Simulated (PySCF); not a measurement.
C6H13B.
SMILES with atom numbers: `[CH2:1]=[C:2]([CH3:3])[CH2:4][B:5]([CH3:6])[CH3:7]` (hydrogens: H8, H9 on C1; H10, H11, H12 on C3; H13, H14 on C4; H15, H16, H17 on C6; H18, H19, H20 on C7)

Cartesian coordinates in Å at the PBE0-D3(BJ)/def2-SVP level; atoms count from 1:
```
atom  x, y, z in Å
C1     2.190   -0.311   -1.192
C2     1.608    0.119   -0.065
C3     2.124   -0.277    1.287
C4     0.389    0.990   -0.061
B5    -1.014    0.310    0.224
C6    -2.227    1.229    0.626
C7    -1.189   -1.247    0.125
H8     1.817   -0.015   -2.177
H9     3.060   -0.973   -1.168
H10    2.393    0.615    1.879
H11    3.009   -0.925    1.219
H12    1.350   -0.811    1.864
H13    0.522    1.862    0.607
H14    0.226    1.432   -1.066
H15   -2.350    1.120    1.722
H16   -2.077    2.302    0.430
H17   -3.184    0.905    0.188
H18   -0.459   -1.723   -0.548
H19   -2.209   -1.574   -0.128
H20   -0.976   -1.652    1.134
```

Computed with PySCF at PBE0/def2-SVPD, non-relativistic, on one gas-phase PBE0-D3(BJ)/def2-SVP geometry that isn't relaxed in the solvent. The solvent is an IEF-PCM continuum (cavity from Bondi-type radii × 1.2). Only the electrostatic response of the medium enters.

Gas phase at PBE0/def2-SVPD: HOMO -6.80 eV, LUMO -0.31 eV, dipole 0.74 D.

What does the continuum do to the energy, the frontier levels and the dipole at PBE0/def2-SVPD in dichloromethane and dimethylsulfoxide?

```json
{"solvent": "dichloromethane", "ε": "8.93", "E(solvent) − E(gas) (kJ/mol)": "-7.62", "polarisation term (kJ/mol)": "-8.43", "distortion of the solute (kJ/mol)": "0.81", "HOMO (eV)": "-6.80", "LUMO (eV)": "-0.16", "dipole (D)": "1.09"}
{"solvent": "dimethylsulfoxide", "ε": "46.83", "E(solvent) − E(gas) (kJ/mol)": "-9.08", "polarisation term (kJ/mol)": "-10.28", "distortion of the solute (kJ/mol)": "1.20", "HOMO (eV)": "-6.82", "LUMO (eV)": "-0.14", "dipole (D)": "1.17"}
```

The first energy column is the sum of the next two and covers electrostatics alone. From dichloromethane to dimethylsulfoxide the lowering changes by a factor 1.19, Onsager's factor (ε − 1)/(2ε + 1) by 1.15 and ε itself by 5.2.

Give the dipole vector in the frame of the coordinates (D, pointing from negative to positive charge), gas and dimethylsulfoxide.

Gas (-0.41, 0.17, 0.58), solvent (-0.64, 0.29, 0.93). Its length changes by +58 % and its direction by 1°.

How does the static polarisability (PBE0/def2-SVPD, frozen core, with the continuum's full static response) change?

| medium | isotropic (au) | principal values (au) | ⟨r²⟩ of the electrons (bohr²) |
| --- | --- | --- | --- |
| gas | 89.1 | 80.3, 82.6, 104.3 | 1025.0 |
| dichloromethane | 116.0 | 105.7, 108.0, 134.2 | 1025.1 |
| dimethylsulfoxide | 121.9 | 111.4, 113.7, 140.6 | 1025.1 |

The isotropic value in dimethylsulfoxide is 1.37 times the gas-phase one; no cavity-field correction is applied. ⟨r²⟩ is taken about the centre of nuclear charge.

On one thread, x86-64 server, no GPU (shared host), this took 43 s wall. This is the whole response run at PBE0/def2-SVPD in dimethylsulfoxide, SCF included.
